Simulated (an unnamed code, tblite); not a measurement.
Cost and result up the ladder for Cu2(guanMe)2 (C₁₀H₂₄Cu₂N₆) (42 atoms). Charge 0, multiplicity 1. Geometry: r2SCAN-D4/def2-SVP.

```xyz
42

Cu    0.4486    0.4194   -1.0239
N     1.1930   -1.2788   -1.3091
C     2.4798   -1.4206   -1.9663
C     0.6576   -2.3265   -0.6649
N     1.0206   -3.6198   -1.0369
C     1.3262   -4.6343   -0.0563
C     1.1112   -4.0121   -2.4236
N    -0.2226   -2.1466    0.3312
C    -1.1762   -3.1951    0.6461
Cu   -0.4424   -0.4186    1.0272
N    -0.6094    1.3611    1.5965
C    -0.4006    1.7139    2.9893
C    -0.6549    2.3268    0.6665
N    -1.0220    3.6196    1.0364
C    -2.1386    3.8673    1.9179
C    -0.3058    4.7782    0.5583
N    -0.3522    2.0654   -0.6138
C    -0.8986    2.9024   -1.6668
H     2.3970   -1.5452   -3.0634
H     3.0563   -2.2796   -1.5783
H     3.0791   -0.5109   -1.7971
H     0.5800   -5.4525   -0.0324
H     1.3729   -4.1788    0.9413
H     2.3127   -5.0869   -0.2726
H     0.5091   -4.9240   -2.6000
H     0.7100   -3.2115   -3.0589
H     2.1489   -4.2275   -2.7464
H    -2.1568   -2.7430    0.8684
H    -0.8925   -3.7884    1.5371
H    -1.3143   -3.9019   -0.1919
H    -1.3322    1.6954    3.5877
H     0.0471    2.7174    3.1050
H     0.2853    0.9855    3.4524
H    -2.8320    4.5961    1.4562
H    -1.8321    4.2729    2.9023
H    -2.6894    2.9324    2.0847
H     0.6015    4.4573    0.0303
H    -0.9065    5.4059   -0.1288
H     0.0010    5.4138    1.4108
H    -0.1705    3.6382   -2.0597
H    -1.1975    2.2698   -2.5187
H    -1.7907    3.4638   -1.3358
```

The unnamed code on 2 threads of AMD EPYC 7R13 on a shared host and a share (18 GiB) of an NVIDIA H100 80GB HBM3; xTB runs through tblite. Times are rough, summed over both states, and most runs start from the orbitals of an earlier one. PBE0-D4/def2-TZVP serves as the yardstick here, not as an exact answer. The other state is a triplet.

The xTB rows come from tblite. Single mean-field runs in def2-TZVP are fitted with def2-universal-jkfit. HOMO above LUMO, or a gap near zero within one spin, warns that the state may not be the lowest or that an electron is smeared out.

xTB has no spin-polarisation term.

```
                         level  functions  wall time  vertical triplet (eV)  difference from PBE0-D4/def2-TZVP (eV)                                  remarks
                      GFN2-xTB        106          –                   3.31                                   -0.48                                        –
                      GFN1-xTB        130          –                   3.46                                   -0.33                                        –
PBE-D4/def2-TZVP (with forces)        730       16 s                   3.65                                   -0.15  gap within one spin near zero (triplet)
             PBE0-D4/def2-TZVP        730       19 s                   3.79                                    0.00                                        –
           r2SCAN-D4/def2-TZVP        730       20 s                   3.63                                   -0.16                                        –
```
